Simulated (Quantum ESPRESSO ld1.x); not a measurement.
Values are calculated unless marked as measured or tabulated.
Md LXXIII, 29 electrons, occupied as [Ar] 3d10 4s1.

Level of theory: Dirac Kohn-Sham, relativistic LDA (MacDonald-Vosko exchange, VWN5 correlation), spin-unpolarised, spherical densities, point nucleus (ld1.x of Quantum ESPRESSO 7.5).

Energy parts (eV):
part                    energy
total                  -837001
kinetic                1120744
electron-nucleus      -2067655
Hartree                 117092
exchange-correlation     -7182

Orbitals (lengths in bohr, moments of r in powers of bohr; <r^-3> diverges for s and p1/2):
| orbital | occ. | eigenvalue (eV) | <r> | <1/r> | <r^4> | <r^-3> |
|---|---|---|---|---|---|---|
| 1s1/2 | 2 | -150077.396 | 0.01183 | 147.2 | 1.183e-07 | - |
| 2s1/2 | 2 | -33054.047 | 0.04867 | 38.11 | 0.00001508 | - |
| 2p1/2 | 2 | -32142.349 | 0.03888 | 37.84 | 8.371e-06 | - |
| 2p3/2 | 4 | -26042.605 | 0.05028 | 25.40 | 0.00001867 | 49650 |
| 3s1/2 | 2 | -11968.359 | 0.1252 | 13.97 | 0.0004949 | - |
| 3p1/2 | 2 | -11575.935 | 0.1168 | 13.82 | 0.0004085 | - |
| 3p3/2 | 4 | -10064.657 | 0.1357 | 10.49 | 0.0007052 | 13600 |
| 3d3/2 | 4 | -9506.897 | 0.1159 | 10.37 | 0.0004211 | 2460 |
| 3d5/2 | 6 | -9210.711 | 0.1213 | 9.770 | 0.0004884 | 1789 |
| 4s1/2 | 1 | -6001.544 | 0.2463 | 6.786 | 0.006550 | - |

The highest occupied level is 4s1/2 at -6001.5 eV. For comparison, the ionisation energy in NIST's Atomic Spectra Database is 6030 eV (theoretical). In exact Kohn-Sham theory the highest level is minus the ionisation energy, but local and semilocal functionals leave it too shallow, through self-interaction and a potential that decays too fast; potentials with the right tail come closer. The density falls to 0.001 e/bohr^3 at r = 0.60 bohr.

Run on one thread of a shared host, so times are rough (Intel(R) Xeon(R) Processor @ 2.60GHz): 0.56 s of CPU time, 0.6 s wall, 19 iterations on 2153 mesh points.

Beside tabulated values, note that spin-unpolarised runs miss the spin-polarisation part of the exchange energy of open shells.
